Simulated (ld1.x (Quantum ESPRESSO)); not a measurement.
## Configuration tests for protactinium (Pa) (TM)

protactinium, norm-conserving Troullier–Martins (Kleinman–Bylander form), made with ld1.x (Quantum ESPRESSO) 7.5 (BLYP, scalar-relativistic). Core [Rn], reference 5f2 6d1 7s1 7p1. Waves: 7p (bound): rc 3.55 bohr; 6d (bound): rc 2.70 bohr; 5f (bound): rc 1.05 bohr; 7s (bound): rc 3.60 bohr. Local part: the s channel. Core correction: Bessel-smoothed model core inside 1.00 bohr.

Energies are relative to the spin-unpolarised reference configuration 5f2 6d1 7s1 7p1; without spin polarisation the order of configurations can differ from experiment. The frozen-core shift is the all-electron ΔE with the core orbitals held at their reference shape minus the fully relaxed ΔE.

```
valence configuration  charge  ΔE all-electron (eV)  error AE − PS (meV)  frozen-core shift (meV)
      5f2 6d1 7s2 7p0       0                -3.100                 -3.0                     +0.8
      5f2 6d1 7s1 7p0      +1                 3.399                 -3.0                     +2.5
      5f2 6d1 7s0 7p0      +2                15.277                  -31                      +29
      5f1 6d1 7s2 7p0      +1                 3.972                 -785                     +496
      5f3 6d1 7s0 7p0      +1                 5.678                 -670                     +319
      5f3 6d0 7s1 7p0      +1                 3.846                 -507                     +271
      5f1 6d2 7s1 7p0      +1                 4.786                 -498                     +331
```

Run time: the run behind this needed 3.5 s on one thread (processor not recorded).
